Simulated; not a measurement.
Ac40+, 49 electrons, occupied as [Kr] 4d10 4f3 (the NIST ground configuration).

Calculated with a radial shooting solver on a logarithmic mesh with Libxc functionals: Dirac Kohn-Sham, relativistic LDA (MacDonald-Vosko exchange, VWN5 correlation), spin-unpolarised, spherical densities, finite nucleus; open shells fill j = l - 1/2 first; Fermi nuclear charge, rms radius 5.6697 fm.

Energy parts (hartree):
| part | energy |
|---|---|
| total | -24756.4149 |
| kinetic | 29816.4809 |
| electron-nucleus | -60382.8916 |
| Hartree | 6119.5015 |
| exchange-correlation | -309.5057 |

Orbitals (lengths in bohr, moments of r in powers of bohr):
orbital  occ.  eigenvalue (hartree)  <1/r>       <r^4>      <r^2>  small-component weight
1s1/2       2             -3953.502  114.9   2.380e-07  0.0002903                1.17e-01
2s1/2       2             -779.0152  28.87  0.00003279   0.004295                2.74e-02
2p1/2       2             -753.4891  28.83  0.00001890   0.002977                2.75e-02
2p3/2       4             -635.8808  21.86  0.00003370   0.004143                2.36e-02
3s1/2       2             -238.9288  10.61    0.001140    0.02747                9.45e-03
3p1/2       2             -227.2783  10.52   0.0009688    0.02472                9.41e-03
3p3/2       4             -200.0927  8.685    0.001462    0.03067                8.28e-03
3d3/2       4             -181.3016  8.579   0.0009266    0.02306                8.15e-03
3d5/2       6             -175.6498  8.195    0.001044    0.02464                7.86e-03
4s1/2       2             -98.86754  4.816     0.01930     0.1172                3.80e-03
4p1/2       2             -93.65238  4.729     0.01911     0.1155                3.72e-03
4p3/2       4             -85.58844  4.103     0.02652     0.1367                3.32e-03
4d3/2       4             -77.25361  3.970     0.02518     0.1304                3.16e-03
4d5/2       6             -75.63304  3.839     0.02745     0.1364                3.07e-03
4f5/2       3             -65.29489  3.643     0.02122     0.1152                2.78e-03
4f7/2       0             -64.82242  3.595     0.02201     0.1176                2.74e-03

The highest occupied level is 4f5/2 at -1776.8 eV. The electron density at the nucleus is 4.758e+06 e/bohr^3. Summed over all electrons, <r^2> = 3.196 bohr^2, which gives a Langevin (diamagnetic) susceptibility term of -2.53 x 10^-6 cm^3/mol.

Timing: the run behind this took 0.1 s of wall time on one thread (processor not recorded).
